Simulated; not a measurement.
Computed with an electronic-structure code on PBE0-D4/def2-TZVP structures; ΔE is electronic, products minus reactants. CCSD(T)/CBS is the MP2 limit (def2-TZVPP, def2-QZVPP) plus CCSD(T) − MP2 in def2-TZVPP, frozen cores. This one scheme is used for every species. Functionals use def2-TZVPP. For Ti outer-core shells are correlated without core-valence functions, which leaves a few kJ/mol of doubt a bond. Scalar relativity is left out up to krypton. One conformer a species, not always the lowest.

Consider the ligand exchange at a Ti–O bond: `CC[O][Ti]([F])([F])[F]` + HCl → `[F][Ti]([F])([F])[Cl]` + `CCO`.

```csv
level,ΔE (kJ/mol)
BLYP-D4,8.0
PBE0-D4,1.0
PBE-QIDH,3.2
revPBE,-3.6
r2SCANh,-1.2
CCSD(T)/def2-TZVPP,11.5
MP2/def2-QZVPP,8.6
SCS-MP2/def2-QZVPP,9.4
```

What does CCSD(T)/CBS give? (Estimate.)

The program gave: +8.6 kJ/mol. The listed levels differ from it by -0.6, -7.6, -5.4, -12.2, -9.8, 2.9, 0.0, 0.8 kJ/mol.

Largest T1 diagnostic among the species: 0.024, so the coupled-cluster value is less sure than usual.

Leaving LDA and LC-ωPBE aside and taking each functional with its dispersion term where it has one, the values, not all of them listed here, spread over 14.0 kJ/mol, from B97M-V to CAM-B3LYP-D4. LDA lies +7.5 kJ/mol from PBE without D4. At CCSD(T), def2-SVP lies +23.6 kJ/mol from the extrapolated value and def2-TZVPP +2.9 kJ/mol. The D4 term adds +3.7 kJ/mol with B3LYP and +2.5 kJ/mol with PBE0; it sums over pairs of atoms, weighted by their polarisabilities, and B3LYP, whose exchange is more repulsive, gets the larger term.

B3LYP here is the variant with VWN-RPA as its local correlation; programs differ in this.

CCSD(T)/CBS has its own doubt, a few kJ/mol and more with outer-core shells, so smaller differences from it don't rank the levels.

Wall-clock times of runs on species here (2 to 12 atoms): CCSD(T)/def2-QZVPP single point, 0.95 s on 2 threads; PBE0-D4/def2-TZVP vibrational analysis (4 runs), 1.5 s to 2.6 min each on 2 to 4 threads, plus one NVIDIA H100 GPU for one of the runs. They ran on AMD EPYC 7R13 or Arm Neoverse V2 (where recorded). Some hosts and some GPUs were shared with other jobs. The program was a development build.
